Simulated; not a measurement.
All-electron atom: Se II in [Ar] 3d10 4s2 4p2.5 5s0.5 (fractional occupations, a model configuration). Calculated with a radial shooting solver on a logarithmic mesh with Libxc functionals: Dirac Kohn-Sham, Wu-Cohen GGA, spin-unpolarised, spherical densities, finite nucleus; open shells fill j = l - 1/2 first; Fermi nuclear charge, rms radius 4.14 fm.

Spin-orbit splittings of the eigenvalues, e(l+1/2) - e(l-1/2), with zeta = 2 splitting/(2l+1) and mean radii in bohr:

shell  occ.  splitting (eV)  zeta (eV)  <r> j=l-1/2  <r> j=l+1/2
2p        6           41.77      27.85       0.1685       0.1723
3p        6           5.883      3.922       0.5825       0.5930
3d       10          0.8968     0.3587       0.6272       0.6315
4p      2.5          0.4753     0.3169        2.041        2.076
4d        0         0.01928   0.007713        4.074        4.093
5p        0         0.05656    0.03770        6.068        6.139

The run behind this needed 0.14 s (wall time) on one thread (processor not recorded).
